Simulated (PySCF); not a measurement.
Here is a job for PySCF.
```python
from pyscf import gto, scf, solvent

mol = gto.Mole()
mol.atom = '''
    Si   -1.548682    0.901512   -0.064073
    N    -0.109976    0.064019   -0.004550
    Si   -0.015795   -1.760424    0.177840
    Si    1.532064    0.877780   -0.115107
    H    -1.519371    2.345031   -0.197841
    H    -2.796159    0.167105    0.019295
    H     0.742413   -2.203795   -0.984698
    H    -1.413450   -2.188042    0.174039
    H     0.659822   -1.959860    1.453618
    H     2.218322    0.480306    1.107193
    H     1.215687    2.303162   -0.182221
    H     2.116351    0.343808   -1.338759
'''
mol.basis = '6-31g'
mol.charge = 1
mol.spin = 0
mol.verbose = 4
mol.build()

mf = scf.RHF(mol)
mf = mf.PCM()
mf.with_solvent.method = 'IEF-PCM'
mf.with_solvent.eps = 1.8819
mf.with_solvent.vdw_scale = 1.0
mf.kernel()
```

Question: What does this run give for the Mulliken (on the basis functions themselves) charges in atom order, nuclear repulsion energy, HOMO energy, total energy, number of basis functions?

Answer: 
```json
{
  "Mulliken (on the basis functions themselves) charges in atom order": "Si1 1.36, N2 -1.52, Si3 1.15, Si4 1.15, H5 -0.09, H6 -0.09, H7 -0.15, H8 -0.18, H9 -0.14, H10 -0.15, H11 -0.18, H12 -0.14",
  "nuclear_repulsion_energy": "277.3178 Eh",
  "HOMO energy": "-13.84 eV",
  "total_energy": "-1851.038792 Ry",
  "number_of_basis_functions": "64"
}
```
